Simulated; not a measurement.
Gas-phase electronic energies from the program, PBE0-D4/def2-TZVP geometries. CCSD(T)/CBS adds triple-zeta CCSD(T) − MP2 to the extrapolated MP2 energy (def2 sets, frozen cores). This one scheme is used for every species. DFT in def2-TZVPP. For Ga outer-core shells are correlated without core-valence functions, which leaves a few kJ/mol of doubt a bond. Scalar relativity is left out up to krypton. Each species was taken in one conformer, which may not be the lowest.

`C#[C][ZnH]` + `CO[CH2][GaH2]` → `CO[CH2][GaH][ZnH]` + `C#C`  (formal exchange of groups at a Zn–C bond)

`C#[C][ZnH]`:

```xyz
5

C    -1.308    0.827   -0.273
C    -0.301    0.190   -0.060
Zn    1.266   -0.801    0.266
H    -2.195    1.388   -0.462
H     2.538   -1.605    0.529
```

`CO[CH2][GaH2]`:

Z-matrix (Å, degrees):
```
C
O 1 1.403
H 1 1.091 2 107.8
H 1 1.098 2 111.1 3 119.6
H 1 1.099 2 111.1 3 -119.5
C 2 1.419 1 113.1 3 179.9
Ga 6 1.992 2 99.8 1 180.0
H 6 1.099 2 110.7 1 59.7
H 6 1.099 2 110.7 1 -59.7
H 7 1.571 6 119.6 2 85.6
H 7 1.571 6 119.9 2 -90.2
```

`CO[CH2][GaH][ZnH]`:

```xyz
12

C     1.669    0.358   -0.062
O     1.073   -0.855   -0.401
C     0.077   -1.233    0.528
Ga   -1.645   -0.206    0.390
Zn   -2.019    1.469   -1.364
H     2.402    0.602   -0.832
H     2.175    0.304    0.913
H     0.926    1.173   -0.010
H     0.476   -1.221    1.555
H    -0.173   -2.279    0.312
H    -2.735   -0.665    1.450
H    -2.227    2.551   -2.480
```

`C#C`:

```xyz
4

C    -0.469   -0.243   -0.281
C     0.469    0.243    0.281
H    -1.305   -0.675   -0.780
H     1.305    0.675    0.780
```

```
         level  ΔE (kJ/mol)
        PBE-D4         -6.3
       BLYP-D4         -4.8
    r2SCAN0-D4          6.1
      BHLYP-D4          3.5
  CAM-B3LYP-D4          8.3
       ωB97X-V         12.3
   HF/def2-SVP         18.7
MP2/def2-QZVPP         13.9
```

Task: What does CCSD(T)/CBS give? (Estimate.)

Result: The calculation gave: +2.4 kJ/mol. The listed levels differ from it by -8.7, -7.2, 3.7, 1.1, 5.9, 9.9, 16.3, 11.5 kJ/mol.

Largest T1 diagnostic among the species: 0.016.

At CCSD(T), def2-SVP lies +7.5 kJ/mol from the extrapolated value and def2-TZVPP +11.3 kJ/mol. Leaving LDA and LC-ωPBE aside and taking each functional with its dispersion term where it has one, the values spread over 18.6 kJ/mol, from PBE-D4 to ωB97X-V. From BLYP to BHLYP (50 % exact exchange), in def2-TZVPP and without D4, ΔE moves by +8.8 kJ/mol.

Wall times of runs on species here (4 to 12 atoms): PBE0-D4/def2-TZVPP single point (4 runs), 0.4 to 2.9 s each on 2 to 4 threads, plus one NVIDIA H100 GPU for one of the runs; B3LYP-D4/def2-TZVPP single point (4 runs), 0.45 to 4.2 s each on 2 to 4 threads, plus one NVIDIA H100 GPU for one of the runs; CCSD(T)/def2-SVP single point (2 runs), 0.25 to 7 s each on 2 to 4 threads; CCSD(T)/def2-TZVPP single point (2 runs), 1.1 s to 2.7 min each on 2 to 4 threads. They ran on various AMD EPYC, Arm Neoverse and Intel Xeon processors (where recorded). Some hosts and some GPUs were shared, so the times are rough. The program was a development build.
